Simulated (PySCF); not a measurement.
# Correlation energy of Rn²⁺ (radon, charge +2)

[Xe] 4f14 5d10 6s2 6p4, high-spin 3P determinant. Computed with PySCF 2.14 in def2-TZVPPD with the def2 core potential (60 electrons) (7s6p4d2f, 59 functions), with a scalar-relativistic core potential. Frozen: nothing; 24 electrons correlated.

```tsv
level	correlation energy (mhartree)
CCSD	-537.85
(T)	-8.77
CCSD(T)	-546.62
```

Diagnostics: T1 = 0.0043, D1 = 0.0238, largest double amplitude 0.025.

Spin-orbit coupling is strong in this species (close to jj coupling), so the high-spin LS determinant is a model state, not a physical level.

Cost of the coupled-cluster step: roughly 40 core-seconds, for 24 correlated electrons.

Iterations:

```
CC2 = 0
CCSD nocc = (np.int64(13), np.int64(11)), nmo = (59, 59)
frozen orbitals [[], []]
max_cycle = 100
direct = 0
conv_tol = 1e-08
conv_tol_normt = 1e-06
diis_space = 8
diis_start_cycle = 0
Init t2, MP2 energy = -0.583239987365166
Init E_corr(UCCSD) = -0.583239987377403
cycle = 1  E_corr(UCCSD) = -0.524244609958814  dE = 0.0589953774  norm(t1,t2) = 0.0565317
cycle = 2  E_corr(UCCSD) = -0.53878143173668  dE = -0.0145368218  norm(t1,t2) = 0.0128685
cycle = 3  E_corr(UCCSD) = -0.537245688547095  dE = 0.00153574319  norm(t1,t2) = 0.00386587
cycle = 4  E_corr(UCCSD) = -0.537867517959374  dE = -0.000621829412  norm(t1,t2) = 0.00137595
cycle = 5  E_corr(UCCSD) = -0.537856880985141  dE = 1.06369742e-05  norm(t1,t2) = 0.000163649
cycle = 6  E_corr(UCCSD) = -0.537848335052907  dE = 8.54593223e-06  norm(t1,t2) = 3.12818e-05
cycle = 7  E_corr(UCCSD) = -0.537849877325395  dE = -1.54227249e-06  norm(t1,t2) = 8.01096e-06
cycle = 8  E_corr(UCCSD) = -0.53785001931175  dE = -1.41986355e-07  norm(t1,t2) = 1.21301e-06
cycle = 9  E_corr(UCCSD) = -0.537849948818956  dE = 7.04927946e-08  norm(t1,t2) = 3.30511e-07
cycle = 10  E_corr(UCCSD) = -0.537849953716263  dE = -4.89730712e-09  norm(t1,t2) = 6.29965e-08
UCCSD converged
E(UCCSD) = -286.9931184746821  E_corr = -0.5378499537162629
UCCSD(T) correction = -0.00877189833541186
```

The basis has no tight functions for the innermost shells, so their pair energies are far from complete.

This basis was not built for core-valence correlation, so the inner-shell part is incomplete.

Spin-orbit coupling is strong in this species, so the high-spin LS determinant is a model state.
